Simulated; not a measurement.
Species: H5GeOSi, SMILES `[O-][SiH2][GeH3]` with one electron removed (charge 0, multiplicity 2), formula H5GeOSi.

Task: How many basis functions does frozen-core CCSD(T)/def2-TZVPD // CAM-B3LYP-D3(BJ)/def2-TZVPD use, how many core orbitals are frozen, and how many electrons are correlated?

Result: 182 basis functions and 15 frozen orbitals, which leaves 29 correlated electrons (filled d shells below the valence shell are correlated). Core time is of the order of minutes.
